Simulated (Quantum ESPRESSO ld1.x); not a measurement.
Task: Fm3+, 97 electrons, occupied as [Rn] 5f11 (the NIST ground configuration). Calculated with ld1.x of Quantum ESPRESSO 7.5: Dirac Kohn-Sham, PBEsol, spin-unpolarised, spherical densities, point nucleus; open shells are shared between the two j in proportion to 2j + 1. Some entries of the table are withheld. Estimate them.

| orbital | occ. | eigenvalue (hartree) | <1/r> (bohr^-1) | r(max) (bohr) |
|---|---|---|---|---|
| 1s1/2 | 2 | -5238.74 | 144.9 | 0.0069 |
| 2s1/2 | 2 | -1011.64 | 37.35 | 0.042 |
| 2p1/2 | 2 | (1) | 37.15 | 0.030 |
| 2p3/2 | 4 | (2) | 25.11 | 0.040 |
| 3s1/2 | 2 | -262.709 | 13.40 | 0.120 |
| 3p1/2 | 2 | -247.301 | 13.27 | 0.111 |
| 3p3/2 | 4 | -196.653 | 10.07 | 0.130 |
| 3d3/2 | 4 | -173.313 | 9.976 | (3) |
| 3d5/2 | 6 | -163.599 | 9.395 | (4) |
| 4s1/2 | 2 | -70.8260 | 5.743 | 0.268 |
| 4p1/2 | 2 | -63.7430 | 5.619 | 0.264 |
| 4p3/2 | 4 | -49.9893 | 4.522 | 0.300 |
| 4d3/2 | 4 | -39.0605 | 4.351 | 0.286 |
| 4d5/2 | 6 | -36.6240 | 4.146 | 0.297 |
| 4f5/2 | 6 | -22.2177 | 3.908 | 0.247 |
| 4f7/2 | 8 | -21.5409 | 3.831 | 0.251 |
| 5s1/2 | 2 | -17.1165 | 2.607 | 0.542 |
| 5p1/2 | 2 | -14.2042 | 2.489 | 0.555 |
| 5p3/2 | 4 | -10.6315 | 2.069 | 0.630 |
| 5d3/2 | 4 | -6.43258 | 1.851 | 0.667 |
| 5d5/2 | 6 | -5.90441 | 1.768 | 0.689 |
| 6s1/2 | 2 | -3.27504 | (5) | 1.14 |
| 6p1/2 | 2 | -2.39741 | 0.9721 | 1.22 |
| 6p3/2 | 4 | -1.81837 | 0.7963 | 1.44 |
| 5f5/2 | 4.71429 | -1.31228 | 1.267 | 0.815 |
| 5f7/2 | 6.28571 | -1.23561 | 1.230 | 0.828 |

Result: 
(1) 2p1/2 eigenvalue (hartree): -977.487
(2) 2p3/2 eigenvalue (hartree): -762.381
(3) 3d3/2 r(max) (bohr): 0.100
(4) 3d5/2 r(max) (bohr): 0.105
(5) 6s1/2 <1/r> (bohr^-1): 1.091

Cost: the run behind this needed 1.1 s of wall time on one thread (processor not recorded).
